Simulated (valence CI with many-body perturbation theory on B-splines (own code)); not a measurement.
# Ts CIV: calculated level list

Method: relativistic CI+MBPT: four valence electrons over a frozen Dirac-Fock core [Ne], a basis of 11 s, 11 p, 9 d, 7 f, 5 g, 2 h, 1 i functions for each j, with the one-electron correlation potential Σ1, the two-electron term Σ2, the three-electron term Σ3, Breit, model QED; selected CI, second order for the rest (own B-spline code, finite nucleus).

The last digits are not significant, and no measured levels were compared; by estimate large intervals hold to a few tenths of a per cent, small ones and those within an open d or f shell to about a per cent. The start configuration was taken from a lighter ion of the sequence.

Levels 46 to 79 of 79, with energies above the lowest level, (3s^2 3p1/2^2) J=0. "Leading %" is the weight of the configuration and term that name the level; weights of strongly mixed levels are sums over their largest components and can fall short. In the jj column 3d3/2^4 stands for four electrons in 3d with j = 3/2.

| No. | Configuration | Term | J | E (× 10³ cm⁻¹) | Leading % | Leading jj | Second component | g |
| --- | --- | --- | --- | --- | --- | --- | --- | --- |
| 46 | 3s²3p3d | ¹D° | 2 | 71330 | 45 | 3s^2 3p3/2 3d5/2 (99 %) | 42 % 3s²3p3d ³P° | 1.181 |
| 47 | 3p³3d | ³P° | 0 | 71375 | 49 | 3p1/2^2 3p3/2 3d3/2 (74 %) | 17 % 3p³3d ⁵D° |  |
| 48 | 3p³3d | ³F° | 3 | 71433 | 16 | 3p1/2^2 3p3/2 3d3/2 (59 %) | 14 % 3p³3d ³G° | 0.992 |
| 49 | 3s3p3d² | ⁵G° | 2 | 71457 | 27 | 3s 3p1/2 3d3/2^2 (56 %) | 19 % 3s3p3d² ³F° | 0.751 |
| 50 | 3p³3d | ³D° | 1 | 71470 | 33 | 3p1/2^2 3p3/2 3d3/2 (87 %) | 24 % 3p³3d ³P° | 1.009 |
| 51 | 3s²3p3d | ³D° | 3 | 71582 | 68 | 3s^2 3p3/2 3d5/2 (98 %) | 29 % 3s²3p3d ¹F° | 1.197 |
| 52 | 3s3p3d² | ⁵G° | 3 | 71694 | 12 | 3s 3p1/2 3d3/2^2 (60 %) | 11 % 3s3p3d² ³G° | 0.980 |
| 53 | 3s²3p3d | ¹P° | 1 | 71760 | 60 | 3s^2 3p3/2 3d5/2 (99 %) | 28 % 3s²3p3d ³P° | 1.059 |
| 54 | 3s3p3d² | ³P° | 0 | 72169 | 42 | 3s 3p1/2 3d3/2^2 (75 %) | 30 % 3s3p3d² ⁵D° |  |
| 55 | 3s3p3d² | ³D° | 1 | 72195 | 33 | 3s 3p1/2 3d3/2^2 (99 %) | 20 % 3s3p3d² ⁵F° | 0.792 |
| 56 | 3s3p3d² | ³D° | 1 | 72299 | 25 | 3s 3p1/2 3d3/2^2 (89 %) | 15 % 3s3p3d² ³P° | 1.024 |
| 57 | 3s3p3d² | ³D° | 2 | 72362 | 26 | 3s 3p1/2 3d3/2^2 (87 %) | 12 % 3s3p3d² ⁵F° | 1.087 |
| 58 | 3s3p²3d | ⁵D | 4 | 73315 | 46 | 3s 3p1/2 3p3/2 3d5/2 (100 %) | 34 % 3s3p²3d ⁵F | 1.351 |
| 59 | 3s3p²3d | ³P | 2 | 73624 | 35 | 3s 3p1/2 3p3/2 3d5/2 (98 %) | 17 % 3s3p²3d ⁵P | 1.339 |
| 60 | 3s3p²3d | ³G | 5 | 73625 | 66 | 3s 3p1/2 3p3/2 3d5/2 (100 %) | 34 % 3s3p²3d ⁵F | 1.228 |
| 61 | 3s3p²3d | ⁵P | 3 | 73753 | 37 | 3s 3p1/2 3p3/2 3d5/2 (99 %) | 32 % 3s3p²3d ³F | 1.312 |
| 62 | 3s3p²3d | ³D | 3 | 73897 | 60 | 3s 3p1/2 3p3/2 3d5/2 (97 %) | 14 % 3s3p²3d ³F | 1.238 |
| 63 | 3s3p²3d | ³P | 1 | 73965 | 31 | 3s 3p1/2 3p3/2 3d5/2 (100 %) | 28 % 3s3p²3d ³D | 1.163 |
| 64 | 3s3p²3d | ³F | 4 | 73975 | 46 | 3s 3p1/2 3p3/2 3d5/2 (98 %) | 29 % 3s3p²3d ¹G | 1.156 |
| 65 | 3s3p²3d | ¹D | 2 | 74033 | 34 | 3s 3p1/2 3p3/2 3d5/2 (98 %) | 16 % 3s3p²3d ³P | 1.072 |
| 66 | 3s3p²3d | ³D | 3 | 74120 | 39 | 3s 3p1/2 3p3/2 3d5/2 (89 %) | 14 % 3s3p²3d ¹F | 1.167 |
| 67 | 3s3p²3d | ³F | 4 | 74134 | 55 | 3s 3p1/2 3p3/2 3d5/2 (87 %) | 22 % 3s3p²3d ³G | 1.130 |
| 68 | 3s3p²3d | ³P | 1 | 74182 | 34 | 3s 3p1/2 3p3/2 3d5/2 (88 %) | 29 % 3s3p²3d ³D | 1.042 |
| 69 | 3s3p²3d | ¹D | 2 | 74368 | 16 | 3s 3p1/2 3p3/2 3d5/2 (80 %) | 15 % 3s3p²3d ³P | 1.158 |
| 70 | 3s3p²3d | ³D | 1 | 74378 | 25 | 3s 3p1/2 3p3/2 3d5/2 (94 %) | 25 % 3s3p²3d ¹P | 1.165 |
| 71 | 3s3p²3d | ¹F | 3 | 74382 | 35 | 3s 3p1/2 3p3/2 3d5/2 (86 %) | 31 % 3s3p²3d ³F | 1.087 |
| 72 | 3s3p²3d | ³P | 0 | 74392 | 55 | 3s 3p1/2 3p3/2 3d5/2 (98 %) | 41 % 3s3p²3d ¹S |  |
| 73 | 3s3p²3d | ³D | 2 | 74515 | 31 | 3s 3p1/2 3p3/2 3d5/2 (97 %) | 26 % 3s3p²3d ³P | 1.134 |
| 74 | 3p²3d² | ³F | 2 | 74545 | 39 | 3p1/2^2 3d3/2^2 (96 %) | 19 % 3p²3d² ⁵G | 0.764 |
| 75 | 3p²3d² | ³P | 0 | 74944 | 59 | 3p1/2^2 3d3/2^2 (99 %) | 23 % 3p²3d² ⁵D |  |
| 76 | 3s²3d² | ³F | 3 | 74991 | 71 | 3s^2 3d3/2 3d5/2 (71 %) | 9 % 3s3p²3d ³F | 1.050 |
| 77 | 3s²3d² | ¹G | 4 | 75109 | 66 | 3s^2 3d3/2 3d5/2 (84 %) | 18 % 3s²3d² ³F | 1.028 |
| 78 | 3s²3d² | ³P | 2 | 75122 | 39 | 3s^2 3d3/2 3d5/2 (77 %) | 19 % 3s²3d² ¹D | 1.136 |
| 79 | 3s²3d² | ³P | 1 | 75203 | 82 | 3s^2 3d3/2 3d5/2 (82 %) | 7 % 3s3p²3d ³P | 1.451 |

Where two levels of one J and parity lie close, their mixing, g and order are uncertain.

Cost: the calculation behind this took 3.1 min (wall time) on one thread of Arm Neoverse V2. The host was shared, so the time is rough.
